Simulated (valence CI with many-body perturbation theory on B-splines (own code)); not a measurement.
**Questions on Bh91+**

Level of theory: configuration interaction combined with many-body perturbation theory (CI+MBPT): six valence electrons over a frozen Dirac-Fock core [Ne], radial functions for each j: 9 s, 9 p, 8 d, 6 f, 3 g, 1 h, with the one-electron correlation potential Σ1 (screened to all orders), the two-electron term Σ2, the three-electron term Σ3, Breit, model QED; selected single and double excitations, second order for the rest, scaled by the run's own slope (own B-spline code, finite nucleus).

No measured spectrum was set against this ion. As an estimate, large intervals hold to a few tenths of a per cent, small ones and those within an open d or f shell to about a per cent. Among the levels kept, up to 1500 cm⁻¹ of a level comes from second order outside the variational space, and about a tenth of that is noise between levels of different J, which matters for small intervals.

Levels are named by their leading jj configuration (3d3/2^4 stands for four electrons in 3d with j = 3/2), which in mixed levels can hold well under half, so a name can repeat and another be missing.

Rates and lifetimes use the calculated energies. Strong lines usually hold to 10 to 20 %, long lifetimes can be off by a factor of two.

Question: What is the ground level?

Answer: (3s^2 3p1/2^2 3p3/2^2) J=2, composition 67 % 3s2 3p4 3P + 33 % 3s2 3p4 1D, g = 1.306.

Question: Name the longest-lived excited levels whose lifetime is computed, and their main decay.

Answer: (3s^2 3p1/2^2 3p3/2 3d3/2) J=0 at 3206.9 × 10³ cm⁻¹ lives 138 ms, mostly by M1 to (3s^2 3p1/2^2 3p3/2 3d3/2) J=1; (3s^2 3p1/2^2 3p3/2^2) J=0 at 260.43 × 10³ cm⁻¹ lives 33.6 ms, mostly by E2 to (3s^2 3p1/2^2 3p3/2^2) J=2; (3s^2 3p1/2^2 3p3/2 3d5/2) J=4 at 6647.7 × 10³ cm⁻¹ lives 2.25 ns, mostly by M1 to (3s^2 3p1/2^2 3p3/2 3d3/2) J=3.

Question: Among levels below 25092 × 10³ cm⁻¹, which E1 lines absorb most strongly from the ground level?

Answer: to (3s^2 3p1/2 3p3/2^2 3d3/2) J=2 at 0.4537 nm, f = 0.459; to (3s^2 3p1/2 3p3/2^2 3d3/2) J=3 at 0.4568 nm, f = 0.389; to (3s^2 3p1/2 3p3/2^2 3d3/2) J=1 at 0.4478 nm, f = 0.224.

Question: How well does LS coupling describe the low levels?

Answer: Among the lowest 20 levels the leading LS term, summed over configurations, holds 45 % on average. For single configurations the figures are 45 % in LS and 100 % in jj coupling. Terms mix most in the J = 2 level at 10084 × 10³ cm⁻¹, where the leading one holds 23 %.

Question: What are the static dipole polarisabilities of the lowest levels?

Answer: (3s^2 3p1/2^2 3p3/2^2) J=2 0.000468; (3s^2 3p1/2^2 3p3/2^2) J=0 0.000468 bohr³, of which the core gives 7.76e-06.

Question: Where does the other parity begin?

Answer: At (3s^2 3p1/2^2 3p3/2 3d3/2) J=2, 3079.9 × 10³ cm⁻¹.

Question: What is the ionisation energy?

Answer: 14312 eV; NIST lists 14300 ± 300 eV (theoretical).

The calculation behind this took 5.7 min of wall time on one thread of Intel Xeon at 2.3 GHz. The host was shared, so the time is rough.
